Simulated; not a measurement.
Species: Ga3+. Configuration: [Ar] 3d10 (the NIST ground configuration).

All-electron calculation, scalar-relativistic Kohn-Sham, PBE, spin-unpolarised, spherical densities, point nucleus. Program: a radial shooting solver on a logarithmic mesh with Libxc functionals.

Energy parts (hartree):
| part | energy |
|---|---|
| total | -1941.80313 |
| kinetic | 1974.87662 |
| electron-nucleus | -4645.02288 |
| Hartree | 803.06466 |
| exchange-correlation | -74.72154 |

Orbitals (lengths in bohr, moments of r in powers of bohr):
| orbital | occ. | eigenvalue (hartree) | <1/r> |
|---|---|---|---|
| 1s | 2 | -377.1991 | 31.30 |
| 2s | 2 | -47.61803 | 6.846 |
| 2p | 6 | -41.61223 | 6.715 |
| 3s | 2 | -6.67975 | 2.183 |
| 3p | 6 | -4.86902 | 2.030 |
| 3d | 10 | -1.92878 | 1.671 |

The highest occupied level is 3d at -52.485 eV. For comparison, the ionisation energy in NIST's Atomic Spectra Database is 63.24 eV (measured). In exact Kohn-Sham theory the highest level is minus the ionisation energy, but local and semilocal functionals leave it too shallow, through self-interaction and a potential that decays too fast; potentials with the right tail come closer.

Time and hardware: the calculation behind this took 0.09 s of wall time on one thread (processor not recorded).
